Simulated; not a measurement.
ClGe, charge +1, singlet, geometry from GFN2-xTB (a state made from the parent by changing its charge); the program with HF/def2-TZVP.

The input:
Input:
```yaml
crystal:
  periodic: [false, false, false]
  atoms:
    - {symbol: Cl, position_ang: [-0.00000000, -0.00000000, -1.31702698]}
    - {symbol: Ge, position_ang: [0.00000000, 0.00000000, 0.69967058]}
basis:
  gaussian:
    orbitals: def2-TZVP
hamiltonian:
  xc: hf
total_charge: 1
```

Predict the main parts of the log of this run.


```
Functional definition: HF
787 factors; their error is unknown
mean field evaluation 1: about -68966.9734 eV, gradient 3.0e1 eV
mean field evaluation 2: about -68968.9641 eV, gradient 1.9e1 eV
mean field evaluation 4: about -68969.7612 eV, gradient 1.1e0 eV
mean field evaluation 8: about -68971.0545 eV, gradient 5.0e-1 eV
mean field -68971.05471753 eV, -2534.6395106092 hartree, gradient 1.3e-5 eV, S^2 0.000000; 0 other end points of the search recorded, 0 dependent functions left out
reference -68971.05471753 eV, -2534.6395106092 hartree; 24, 24 occupied and 61, 61 virtual orbitals, 787 factors
Total energy: -68971.05471753 eV, -2534.6395106092 hartree
```
